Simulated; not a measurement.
Rf10+, configuration [Rn] 5f8 (the NIST ground configuration).

Calculated with a radial shooting solver on a logarithmic mesh with Libxc functionals: Dirac Kohn-Sham, LDA (Slater exchange, Perdew-Wang correlation), spin-unpolarised, spherical densities, point nucleus; open shells fill j = l - 1/2 first.

Energy parts (Ry):
total: -77463.2684
kinetic: 103941.5860
electron-nucleus: -207267.1616
Hartree: 27022.6233
exchange-correlation: -1160.3161

Orbitals (lengths in bohr, moments of r in powers of bohr):
orbital,occ.,eigenvalue (Ry),<r^2>
1s1/2,2,-11601.88,0.0001801
2s1/2,2,-2287.025,0.002598
2p1/2,2,-2212.457,0.001735
2p3/2,4,-1683.118,0.002889
3s1/2,2,-608.9716,0.01699
3p1/2,2,-575.4557,0.01506
3p3/2,4,-449.6115,0.02107
3d3/2,4,-399.9120,0.01555
3d5/2,6,-376.5997,0.01711
4s1/2,2,-175.6754,0.07698
4p1/2,2,-160.1459,0.07567
4p3/2,4,-125.3237,0.1008
4d3/2,4,-101.7539,0.09709
4d5/2,6,-95.74574,0.1045
4f5/2,6,-64.69570,0.09234
4f7/2,8,-62.98527,0.09568
5s1/2,2,-51.72262,0.3053
5p1/2,2,-45.15378,0.3221
5p3/2,4,-35.60988,0.4251
5d3/2,4,-26.15767,0.4916
5d5/2,6,-24.72451,0.5288
6s1/2,2,-17.25284,1.230
6p1/2,2,-14.91728,1.394
5f5/2,6,-13.76441,0.7606
5f7/2,2,-13.48158,0.7882
6p3/2,4,-12.68402,1.819

The highest occupied level is 6p3/2 at -172.57 eV. Summed over all electrons, <r^2> = 30.13 bohr^2, which gives a Langevin (diamagnetic) susceptibility term of -23.9 x 10^-6 cm^3/mol. For comparison, the ionisation energy in NIST's Atomic Spectra Database is 193 eV (theoretical). In exact Kohn-Sham theory the highest level is minus the ionisation energy, but local and semilocal functionals leave it too shallow, through self-interaction and a potential that decays too fast; potentials with the right tail come closer.

Beside tabulated values, note that spin-unpolarised runs miss the spin-polarisation part of the exchange energy of open shells.

Run time: the calculation behind this took 0.26 s of wall time on one thread (processor not recorded).
